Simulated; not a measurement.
`CCCCCCCCCCCCCCCC[Si](Cl)(Cl)Cl` with charge +1. Charge 1, multiplicity 2. Geometry PBE-D4/def2-SVP, that of the neutral singlet; atoms count from 1.

```xyz
53

C     2.4836    7.2059   -0.7413
C     2.0933    6.8470    0.6940
C     0.9470    5.8335    0.7836
C     0.5617    5.4613    2.2193
C    -0.6550    4.5300    2.3395
C    -0.5308    3.1693    1.6355
C     0.6258    2.2965    2.1379
C     0.7400    0.9278    1.4513
C    -0.4342   -0.0244    1.7185
C    -0.2332   -1.4517    1.1889
C    -0.1442   -1.5590   -0.3392
C     0.0537   -2.9862   -0.8714
C    -1.1507   -3.9168   -0.6747
C    -0.9475   -5.3476   -1.1934
C    -0.8086   -5.4520   -2.7174
C    -0.5532   -6.8757   -3.2424
Si   -1.9649   -8.1012   -3.1031
Cl   -1.5802   -9.7333   -4.3209
Cl   -3.7369   -7.2185   -3.7208
Cl   -2.2452   -8.8159   -1.1761
H     3.3137    7.9410   -0.7726
H     2.8112    6.3076   -1.3066
H     1.6265    7.6461   -1.2938
H     1.8073    7.7703    1.2465
H     2.9795    6.4415    1.2327
H     0.0533    6.2411    0.2565
H     1.2328    4.9177    0.2183
H     0.3493    6.3941    2.7876
H     1.4419    5.0054    2.7263
H    -1.5493    5.0570    1.9379
H    -0.8674    4.3571    3.4184
H    -1.4907    2.6241    1.7642
H    -0.4218    3.3177    0.5370
H     0.5211    2.1491    3.2381
H     1.5851    2.8411    1.9993
H     0.8597    1.0851    0.3556
H     1.6791    0.4332    1.7876
H    -0.6097   -0.0698    2.8169
H    -1.3693    0.3934    1.2824
H    -1.0674   -2.0873    1.5577
H     0.6933   -1.8817    1.6358
H     0.6950   -0.9274   -0.7023
H    -1.0652   -1.1223   -0.7907
H     0.9473   -3.4390   -0.3822
H     0.3026   -2.9273   -1.9532
H    -1.4049   -3.9696    0.4057
H    -2.0427   -3.4694   -1.1709
H    -1.7990   -5.9771   -0.8569
H    -0.0447   -5.7903   -0.7129
H    -1.7242   -5.0427   -3.1991
H     0.0281   -4.8073   -3.0624
H    -0.3140   -6.8583   -4.3284
H     0.3232   -7.3423   -2.7399
```

Single mean-field runs in def2-TZVP are fitted with def2-universal-jkfit.

Estimate the Mulliken populations of the heavy atoms from the PBE0/def2-TZVP orbitals of the program.


```csv
atom,charge (e),spin (α − β)
C1,-0.36,0.01
C2,-0.17,0.02
C3,-0.26,0.03
C4,-0.22,0.04
C5,-0.14,0.04
C6,-0.28,0.02
C7,-0.22,0.02
C8,-0.21,0.03
C9,-0.21,0.03
C10,-0.22,0.03
C11,-0.21,0.02
C12,-0.21,0.03
C13,-0.21,0.03
C14,-0.21,0.02
C15,-0.24,0.03
C16,-0.33,0.06
Si17,0.60,0.01
Cl18,-0.14,0.03
Cl19,-0.17,0.02
Cl20,-0.13,0.07
```
Mulliken values and Mayer orders depend strongly on the basis.

Where does the spin sit?

Summed by element: C 0.48, Si 0.01, Cl 0.12, H 0.39, of 1 unpaired in all. Largest on single atoms: Cl20 0.07, C16 0.06, H51 0.04.

And the Mayer bond orders between bonded heavy atoms (over 0.3)?

C1–C2 1.00 (1.53 Å); C2–C3 1.00 (1.53 Å); C3–C4 1.00 (1.53 Å); C4–C5 0.95 (1.54 Å); C5–C6 1.00 (1.54 Å); C6–C7 0.99 (1.53 Å); C7–C8 1.02 (1.54 Å); C8–C9 0.96 (1.54 Å); C9–C10 1.03 (1.54 Å); C10–C11 0.99 (1.53 Å); C11–C12 1.02 (1.54 Å); C12–C13 0.98 (1.53 Å); C13–C14 1.02 (1.54 Å); C14–C15 0.99 (1.53 Å); C15–C16 1.00 (1.54 Å); C16–Si17 0.98 (1.87 Å); Si17–Cl18 1.22 (2.07 Å); Si17–Cl19 1.19 (2.07 Å); Si17–Cl20 1.16 (2.07 Å).
